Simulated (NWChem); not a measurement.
```tsv
	SMILES	formula	geometry optimised at
A	C[S][GeH3]	CH6GeS	PBE0/def2-SVP
B	CS[SiH3]	CH6SSi	PBE0/def2-SVP
C	[Br][Sn][Br]	SnBr2, singlet	PBE0/def2-SVP
D	[Br][Sn][I]	SnIBr, singlet	PBE0/def2-SVP
```

**Question.** Rank by lowest singlet excitation energy, lowest first, as NWChem gives it at PBE/def2-SVPD, TDA; def2 core potentials past Kr.

**Answer.** D (2.58 eV), C (3.03 eV), A (4.80 eV), B (5.06 eV)
